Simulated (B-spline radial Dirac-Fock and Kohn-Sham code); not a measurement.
**Mo⁶⁺: photoemission with 1180 eV photons**

System: molybdenum as Mo⁶⁺, [Ar] 3d10 4s2 4p6.

Input file task.json (cfg lists n, l and occupation; rrms is the nuclear radius in fm):

```json
{"items": [{
  "Z": 42,
  "q": 6,
  "cfg": [[1, 0, 2], [2, 0, 2], [2, 1, 6], [3, 0, 2], [3, 1, 6], [3, 2, 10], [4, 0, 2], [4, 1, 6]],
  "A": 98,
  "rrms": 4.4091,
  "do": ["binding", "quiet", "photo"],
  "hv": [60.7, 77.5, 85.4, 110.0, 256.0, 281.0, 392.0, 665.0, 854.0, 1180.0, 2750.0, 5490.0, 8590.0, 9380.0, 11800.0, 18100.0, 28400.0, 41100.0, 57700.0, 60700.0, 70900.0, 85600.0, 90400.0, 122000.0]
}]}
```

Command: `python xray_run.py task.json out`

Level of theory: the independent-particle Dirac-Slater model, thresholds from Dirac-Fock; a radial finite-basis atomic code. The asymmetry parameter β is from the dipole term alone. Kinetic energies are from the vacuum level.

The last column is dσ/dΩ = σ/(4π) · [1 + β P₂(cos θ)] at θ = 90° from the polarisation vector of linearly polarised light.

```tsv
subshell	electrons	binding (eV)	kinetic (eV)	σ (kb)	β	dσ/dΩ (kb/sr)
3s	2	607.8	572.2	48.6	1.99	≈ 0
3p1/2	2	513.7	666.3	64.8	1.59	1.06
3p3/2	4	495.9	684.1	129	1.61	2.02
3d3/2	4	329.9	850.1	106	1.23	3.22
3d5/2	6	326.7	853.3	154	1.22	4.77
4s	2	159.1	1020.9	9.98	2.00	≈ 0
4p1/2	2	127.4	1052.6	10.9	1.67	0.142
4p3/2	4	124.5	1055.5	21.6	1.69	0.265
```

Branching ratios of the spin-orbit partners (statistical value in brackets): 3p 2.00 (2.00), 3d 1.46 (1.50), 4p 1.98 (2.00).

Run: 5.4 s of CPU time on 1 thread of Intel(R) Xeon(R) Platinum 8375C CPU @ 2.90GHz (shared host), peak memory 0.34 GiB.

Values without a named source are computed, but for edge energies of neutral atoms, which are taken from tables.
